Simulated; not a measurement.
Task: Po50+, configuration [Ar] 3d8 4s2 4p4 5p2 (not the ground configuration). Calculated with a radial shooting solver on a logarithmic mesh with Libxc functionals: scalar-relativistic Kohn-Sham, PBEsol, spin-polarised, spherical densities, finite nucleus; open shells are filled with parallel spins first (spin-orbit coupling, left out, can overturn this in heavy ions); Fermi nuclear charge, rms radius 5.5628 fm. Some entries of the table are withheld. Estimate them.

| orbital | occ. | eigenvalue (eV) | r(max) (bohr) |
|---|---|---|---|
| 1s up | 1 | -96093.92 | 0.009485 |
| 1s down | 1 | -96089.83 | 0.009484 |
| 2s up | 1 | -19718.93 | 0.05524 |
| 2s down | 1 | -19707.05 | 0.05523 |
| 2p up | 3 | -17259.68 | 0.04619 |
| 2p down | 3 | -17248.40 | 0.04618 |
| 3s up | 1 | -6793.689 | 0.1539 |
| 3s down | 1 | -6779.450 | 0.1540 |
| 3p up | 3 | -6086.770 | 0.1539 |
| 3p down | 3 | -6072.277 | 0.1540 |
| 3d up | 5 | -5430.120 | 0.1246 |
| 3d down | 3 | -5413.271 | 0.1247 |
| 4s up | 1 | -3246.472 | (1) |
| 4s down | 1 | -3230.869 | (2) |
| 4p up | 3 | (3) | 0.3344 |
| 4p down | 1 | (4) | 0.3346 |
| 5p up | 2 | -1765.976 | (5) |
| 5p down | 0 | -1750.034 | (6) |

Result: 
(1) 4s up r(max) (bohr): 0.3235
(2) 4s down r(max) (bohr): 0.3237
(3) 4p up eigenvalue (eV): -2979.022
(4) 4p down eigenvalue (eV): -2963.410
(5) 5p up r(max) (bohr): 0.5940
(6) 5p down r(max) (bohr): 0.5942

Run time: the calculation behind this needed 0.22 s of wall time on one thread (processor not recorded).
